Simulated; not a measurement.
Ionisation ladder of uranium, from U to U21+. Each ion is in the ground configuration listed by NIST, and IE = E(next ion) - E(this ion). Method: scalar-relativistic Kohn-Sham, LDA (Slater exchange, VWN5 correlation), spin-polarised, spherical densities, finite nucleus; open shells are filled with parallel spins first (spin-orbit coupling, left out, can overturn this in heavy ions); Fermi nuclear charge, rms radius 5.8571 fm; computed with a radial shooting solver on a logarithmic mesh with Libxc functionals.

species	configuration	E (hartree)	IE, Delta-SCF (eV)	-e(HOMO) (eV)	HOMO	<r> HOMO (bohr)	IE, NIST (eV)	kind	error (eV)
U	[Rn] 5f3 6d1 7s2	-27947.5976	5.881	2.804	6d up	3.18	6.194	exp.	-0.313
U+	[Rn] 5f3 7s2	-27947.3815	11.622	9.981	7s down	3.70	11.6	exp.	+0.022
U2+	[Rn] 5f4	-27946.9544	20.348	14.291	5f up	1.52	19.8	exp.	+0.548
U3+	[Rn] 5f3	-27946.2066	33.535	26.635	5f up	1.40	37	exp.	-3.165
U4+	[Rn] 5f2	-27944.9742	48.125	40.572	5f up	1.32	46	theory	+2.125
U5+	[Rn] 5f1	-27943.2056	63.868	55.768	5f up	1.26	62	semi-emp.	+1.868
U6+	[Rn]	-27940.8585	92.807	86.299	6p	1.63	89	theory	+3.807
U7+	[Hg] 6p5	-27937.4479	106.09	99.476	6p down	1.60	101	theory	+5.1
U8+	[Hg] 6p4	-27933.5492	119.53	112.87	6p down	1.57	116	theory	+3.5
U9+	[Hg] 6p3	-27929.1566	136.42	129.38	6p up	1.54	129	theory	+7.5
U10+	[Hg] 6p2	-27924.1433	150.77	143.66	6p up	1.52	158	theory	-7.2
U11+	[Hg] 6p1	-27918.6024	165.19	158.09	6p up	1.49	173	theory	-7.8
U12+	[Hg]	-27912.5319	214.51	206.40	6s	1.30	210	theory	+4.5
U13+	[Xe] 4f14 5d10 6s1	-27904.6486	232.58	224.36	6s up	1.28	227	theory	+5.6
U14+	[Xe] 4f14 5d10	-27896.1015	327.69	315.09	5d	0.842	323	theory	+4.7
U15+	[Xe] 4f14 5d9	-27884.0591	353.54	340.76	5d down	0.832	348	theory	+5.5
U16+	[Xe] 4f14 5d8	-27871.0667	379.77	366.83	5d down	0.822	375	theory	+4.8
U17+	[Xe] 4f14 5d7	-27857.1105	406.33	393.25	5d down	0.813	402	theory	+4.3
U18+	[Xe] 4f14 5d6	-27842.1780	433.18	419.98	5d down	0.804	431	theory	+2.2
U19+	[Xe] 4f14 5d5	-27826.2588	467.15	453.46	5d up	0.795	458	theory	+9.2
U20+	[Xe] 4f14 5d4	-27809.0912	495.34	481.49	5d up	0.787	497	theory	-1.7
U21+	[Xe] 4f14 5d3	-27790.8879	523.85	509.86	5d up	0.778	525	theory	-1.2

Reference values: NIST Atomic Spectra Database (exp. = measured, semi-emp. = semi-empirical, theory = theoretical value adopted there). Errors are taken from the NIST values before rounding. The ionisation energy per charge of the ion left behind rises most, in proportion, at U14+ ([Xe] 4f14 5d10), from 16.613 to 21.846 eV. Against the entries that are not theoretical the mean signed error is -1.5 % and the largest -8.6 %. Open shells are spherical and high-spin; term and fine-structure splittings are not resolved. Spin-orbit splitting is averaged out at the scalar-relativistic level.

Timing: 23 timed runs behind this needed 0.27 to 0.35 s of wall time each (median 0.3 s), on one thread (processor not recorded).
